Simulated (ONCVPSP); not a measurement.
PW91 ONCV dataset for Po, scalar-relativistic all-electron reference.

polonium (Po), optimised norm-conserving Vanderbilt (ONCV), made with ONCVPSP 4.0.1 (PW91, scalar-relativistic). Core [Xe] 4f14, reference 5d10 6s2 6p2 (charge +2). Waves: 6s: rc 1.90 bohr, ncon 4, nbas 7, qcut 3.1 1/bohr, 2 projectors, debl 1.4 Ha; 6p: rc 2.30 bohr, ncon 5, nbas 7, qcut 3.6 1/bohr, 2 projectors, debl 2.2 Ha; 5d: rc 1.55 bohr, ncon 3, nbas 7, qcut 10.3 1/bohr, 3 projectors, debl 3.1 Ha. Local part: polynomial inside 1.20 bohr (lpopt 4, dvloc0 1 Ha). Core correction: none.

All-electron outer shells of the reference configuration (PW91, scalar-relativistic, ld1.x):

```tsv
shell	level (eV)	outermost node (bohr)	outermost maximum (bohr)
5s	-190.39	0.43	0.76
5p	-124.61	0.47	0.83
5d	-51.53	0.50	0.99
6s	-34.07	0.95	1.77
6p	-21.24	1.10	2.16
```

Question: Does this generation succeed?

Answer: No. ONCVPSP 4.0.1 stopped with "test_data: must have ncon+3 <= nbas <= ncon+5, l= 1": the input breaks a rule of the program on the basis size: nbas must lie between ncon + 3 and ncon + 5.

Timing: the ONCVPSP run behind this lasted 0.01 s of wall time on one thread (processor not recorded).
